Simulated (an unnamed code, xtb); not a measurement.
One start, two levels: BH2O3 (intended: SMILES [O]B(O)O), torsions set: O3-B2-O4-H6 = 60 deg, O4-B2-O3-H5 = 60 deg.

```xyz
6

O      0.4774     1.1452    -1.2339
B      0.1231     0.2951    -0.3164
O      0.9771    -0.7217     0.0726
O     -1.1134     0.3815     0.2943
H      0.6313    -1.6073    -0.0614
H     -1.0953     0.5071     1.2447
```
Charge 0, spin multiplicity 2.

With GFN2-xTB as run in xtb the first stationary point (minimum) lies 6.06 kcal/mol below the start; the intended bonds are there; point group C2v.

Problem. What does B3LYP (VWN5)/def2-TZVP, unrestricted as run in the unnamed code give from the same start?

Solution. The same connectivity: the first stationary point (minimum) lies 6.99 kcal/mol below the start; the intended bonds are there; point group C2 (the two H atoms lie slightly out of the BO3 plane, on opposite sides).
Bond lengths (Å): O1–B2 1.379, B2–O3 1.367, B2–O4 1.367, O3–H5 0.961, O4–H6 0.961; angles (°): O1–B2–O3 115.8, O1–B2–O4 115.8, O3–B2–O4 128.3, B2–O3–H5 116.1, B2–O4–H6 116.1. GFN2-xTB: This xTB method has no spin polarisation; the multiplicity only sets the occupations.
B3LYP (VWN5): Another start of this set ends 4.84 kcal/mol lower at this level (same bonds; that end against this one: another conformation or arrangement; C2v).
B3LYP (VWN5): <S²> = 0.75. Bonds are judged by distance (1.2 times the sum of covalent radii, 1.32 for bridging hydrogen, 1.5 where pieces are held stiffly; atoms across a flat four-ring of two O, N, S or halogen bridges, and doubly bridged s-block atoms, are not joined).
